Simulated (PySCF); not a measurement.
Calculated properties of `CO[SiH2][GeH3]`

Species: CH₈GeOSi.
Atom-mapped SMILES: `[CH3:1][O:2][SiH2:3][GeH3:4]` (hydrogens: H5, H6, H7 on C1; H8, H9 on Si3; H10, H11, H12 on Ge4)

PBE0-D3(BJ)/def2-SVP geometry optimisation, gas phase (PySCF):

```
Rotational constants A, B, C : 11.991, 1.251, 1.173 GHz
```

**PBE0/def2-SVPD ground state, ΔSCF and vertical TDDFT (core frozen in the response) (PySCF)**

```
Dipole moment                                                     : 1.12 D
HOMO energy                                                       : -8.09 eV
LUMO energy                                                       : -0.15 eV
HOMO–LUMO gap                                                     : 7.94 eV
Lowest singlet excitation                                         : 6.61 eV (188 nm, f = 0.008)
Strongest line among the 10 lowest singlet transitions            : S6 at 7.64 eV (162 nm, f = 0.182)
Lowest triplet excitation (Tamm–Dancoff)                          : 5.97 eV
Static isotropic polarisability                                   : 80.2 au
Vertical ionisation energy                                        : 10.00 eV
Electronic spatial extent ⟨r²⟩ about the centre of nuclear charge : 973 bohr²
```

KT3/pcSseg-2 ground state and GIAO shieldings, non-relativistic (PySCF):

```
13C chemical shifts (computed TMS as zero) by class         : 58.6 (C1) ppm
1H chemical shifts (computed TMS as zero) by class          : 5.31 (H8/H9), 3.62 (H5/H6/H7), 3.38 (H10/H11/H12) ppm
Isotropic shieldings of nuclei other than C and H, by class : 319 (O2), 372 (Si3), 1676 (Ge4) ppm
```

From delta-SCF UKS SCAN, pcX-2 on the ionised atom, pcseg-1 elsewhere, spin-free X2C; 2p3/2 from a spin–orbit splitting computed afterwards within the 2p shell (PySCF):

```
Core binding energies : Si2p3/2 107.1 (Si3), C1s 292.4 (C1), O1s 538.0 (O2), Si1s 1846.9 (Si3) eV
```

Monoisotopic mass (most abundant isotopes): 137.9556 u.

The vertical singlet–triplet gap S1 − T1 is 0.64 eV (TDDFT singlet less Tamm–Dancoff triplet; S1: HOMO→LUMO, weight 0.48, beside HOMO−1→LUMO, weight 0.48; T1: HOMO→LUMO, weight 0.90). In wavenumbers S1 is 53300 cm⁻¹ (1 eV = 8065.54 cm⁻¹). The largest Löwdin shares of the HOMO are 0.28 on Ge4, 0.27 on Si3, 0.15 on O2 and 0.09 on H9. The rotational constants make it an asymmetric top with κ = (2B − A − C)/(A − C) = -0.99, nearer the prolate limit (−1). The principal polarisabilities are 69.9, 72.9 and 97.8 au; their mean is the isotropic value. The ΔSCF ionisation energy exceeds −ε(HOMO) by 1.91 eV with PBE0. The polarisability is 11.88 Å³ as a volume (1 au = 0.148185 Å³), or 1.18 au for each of the 68 electrons.

One conformer (not necessarily the lowest) at the PBE0-D3(BJ)/def2-SVP geometry, without solvent or vibrations. Relativistic effects, spin–orbit coupling among them, are left out (core-ionisation runs apart) although an element past zinc is present. Atoms bound to Ge lack the heavy atom's spin–orbit term in their shielding, so their NMR values are less reliable. NMR classes are plain means over equivalent atoms (diastereotopic ones count apart unless rotation or inversion swaps them), as if these changed places fast; in this geometry the members of some classes differ.

Shape of the structure used: `[CH3:1][O:2][SiH2:3][GeH3:4]`: C1–O2–Si3–Ge4 -178°.

Run times: 4 timed runs behind this (inputs of 12 atoms) took 38 s to 3.2 min of wall time each, on one thread (processor not recorded). For example: KT3/pcSseg-2 NMR shielding, 73 s; PBE0-D3(BJ)/def2-SVP geometry optimisation, 2.8 min; TDDFT PBE0/def2-SVPD, 3.2 min. This isn't a like-for-like benchmark.
